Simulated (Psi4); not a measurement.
Psi4 was given this input:
```
memory 2 GB

molecule mol {
-1 2
  Si   -0.252154    0.114819    0.678177
  C     0.749586    1.260042   -0.459012
  H     0.937025    2.212597    0.046029
  H     0.231315    1.495635   -1.399976
  H     1.731315    0.846503   -0.732357
  C    -0.415417   -1.412207   -0.439747
  H     0.554275   -1.853356   -0.712893
  H    -0.945725   -1.204224   -1.380512
  H    -0.983059   -2.191635    0.077780
}

set basis sto-3g
set reference uks

energy('m06')
print_variables()
```

Task: Give the nuclear repulsion energy at the level M06/STO-3G (Psi4).

Result: 97.0660 Eh

Task: Estimate the total energy that M06/STO-3G returns for this input.

Result: -364.6501 Eh

Task: Predict the <S^2> from M06/STO-3G.

Result: 0.752

Task: What number of basis functions does M06/STO-3G give?

Result: 25

A gas-phase anion may not be bound at this level; its values then depend on the basis.

These values belong to the state on which the SCF converged, which isn't shown to be the lowest.

Task: Roughly what does it cost on one core?

Result: around 10 core-seconds (rough).
